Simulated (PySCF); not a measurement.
Calculation: PBE-D3(BJ)/def2-TZVP // TPSS-D3(BJ)/def2-SVP (PySCF). All species are isolated molecules in the gas phase. 

Reference species: [Cu(CO)(CH3)] (neutral, multiplicity 1).

HOMO: -5.66 eV
charge on the central atom (Mulliken): -0.11 e
coordination number: 2
LUMO: -3.18 eV

After one change: the HOMO rises by 0.64 eV; the charge on the central atom (Mulliken) increases by 0.02 e; the coordination number increases by 1; the LUMO goes up by 0.64 eV.

Question: What was changed between the two runs? The new species is one of these.
A) [Cu(CNH)(H)]
B) [Cu(C2H4)(CH3)]
C) [Cu(H2O)(CN)]
D) [Cu(H2O)(H)]

Answer: B, [Cu(C2H4)(CH3)]
